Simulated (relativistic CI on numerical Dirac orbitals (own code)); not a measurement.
Line list: Electric-dipole lines, Lv LXX

These numbers are calculated, not measured: Dirac-Coulomb-Breit CI, KLI orbitals optimised for each configuration, a model potential for QED, unscaled Slater integrals (own radial code, finite nucleus).

CI space (outside the closed core [Ar] 3d10): 4s²4p⁶4d¹⁰4f, 4s²4p⁶4d⁹4f², 4s²4p⁵4d¹⁰4f², 4s²4p⁶4d¹⁰5s, 4s²4p⁴4d¹⁰4f³, 4s²4p⁶4d¹⁰5p, 4s²4p⁶4d⁹4f5s, 4s4p⁶4d¹⁰4f², 4s²4p⁶4d⁸4f²5s, 4s²4p⁶4d¹⁰5d, 4s²4p⁶4d⁹5s², 4s²4p⁶4d⁹4f5p, 4s²4p⁶4d¹⁰5f, 4s²4p⁶4d⁹5s5p, 4s²4p⁶4d⁸4f5s², 4s²4p⁶4d¹⁰5g. Levels of other configurations are missing.

```csv
λ vac (nm),Lower,Upper,A (s⁻¹),log gf,S velocity/length
1.9003,4s²4p⁶4d¹⁰4f ²F°5/2 [1],4s²4p⁶4d⁹4f² ²F5/2 [84],1.63e+13,0.72,0.76
1.9086,4s²4p⁶4d¹⁰4f ²F°7/2 [2],4s²4p⁶4d⁹4f² ²D5/2 [101],1.54e+13,0.70,0.75
1.9097,4s²4p⁶4d¹⁰4f ²F°5/2 [1],4s²4p⁶4d⁹4f² ²D3/2 [79],1.38e+13,0.48,0.74
1.9191,4s²4p⁶4d¹⁰4f ²F°7/2 [2],4s²4p⁶4d⁹4f² ²F7/2 [99],1.51e+13,0.82,0.76
1.9321,4s²4p⁶4d¹⁰4f ²F°7/2 [2],4s²4p⁶4d⁹4f² ²G9/2 [95],8.31e+12,0.67,0.76
1.9481,4s²4p⁶4d¹⁰4f ²F°7/2 [2],4s²4p⁶4d⁹4f² ⁴F9/2 [94],3.95e+12,0.35,0.75
1.9874,4s²4p⁶4d¹⁰4f ²F°5/2 [1],4s²4p⁶4d⁹4f² ²G7/2 [71],7.42e+12,0.55,0.75
2.1864,4s²4p⁶4d⁹4f² ²L17/2 [23],4s²4p⁵4d¹⁰4f² ²K°15/2 [129],4.67e+12,0.73,0.90
2.1908,4s²4p⁶4d⁹4f² ²K13/2 [6],4s²4p⁵4d¹⁰4f² ²I°11/2 [113],4.81e+12,0.62,0.90
2.1920,4s²4p⁶4d⁹4f² ⁴K15/2 [16],4s²4p⁵4d¹⁰4f² ⁴I°13/2 [123],4.70e+12,0.68,0.91
2.1963,4s²4p⁶4d⁹4f² ⁴I11/2 [8],4s²4p⁵4d¹⁰4f² ⁴H°9/2 [115],3.50e+12,0.40,0.90
2.1970,4s²4p⁶4d⁹4f² ⁴H13/2 [21],4s²4p⁵4d¹⁰4f² ⁴G°11/2 [125],4.35e+12,0.58,0.91
2.2038,4s²4p⁶4d⁹4f² ²H9/2 [13],4s²4p⁵4d¹⁰4f² ²G°7/2 [118],4.38e+12,0.41,0.92
2.2102,4s²4p⁶4d⁹4f² ⁴H9/2 [7],4s²4p⁵4d¹⁰4f² ⁴H°7/2 [112],2.61e+12,0.18,0.91
2.4226,4s²4p⁶4d¹⁰4f ²F°5/2 [1],4s²4p⁶4d⁹4f² ²G7/2 [46],3.81e+12,0.43,0.71
2.4257,4s²4p⁶4d¹⁰4f ²F°5/2 [1],4s²4p⁶4d⁹4f² ²D3/2 [45],3.07e+12,0.03,0.69
2.4319,4s²4p⁶4d¹⁰4f ²F°7/2 [2],4s²4p⁶4d⁹4f² ²D5/2 [64],2.39e+12,0.10,0.69
2.4518,4s²4p⁶4d¹⁰4f ²F°7/2 [2],4s²4p⁶4d⁹4f² ²F7/2 [62],2.89e+12,0.32,0.70
2.4738,4s²4p⁶4d¹⁰4f ²F°5/2 [1],4s²4p⁶4d⁹4f² ⁴G5/2 [44],2.30e+12,0.10,0.70
2.4937,4s²4p⁶4d¹⁰4f ²F°7/2 [2],4s²4p⁶4d⁹4f² ²G9/2 [61],1.64e+12,0.18,0.70
```

Terms are leading LS components. Brackets give the number of a level in order of energy, since labels repeat. The list gives strong lines, with weight on those to low levels, among the lowest 200 of 1951 levels, so that lines to higher ones, which can be the strongest, are missing. Levels whose partners in the same complex of configurations lie outside the list can be far off, and so can their lines. Rates are taken at the computed energies, electric ones in the length gauge. A velocity-to-length ratio far from 1 marks an uncertain rate.

At this charge energies of transitions that change n are usually good to better than 1 %, and those within a shell (Δn = 0) to a few per cent.

LS names give the leading component of a level, which can be under half, so a name can repeat, a term be missing and a line seem to break the LS rules.

Run time: the run behind this took 1.6 s (wall time) on one thread (processor not recorded).
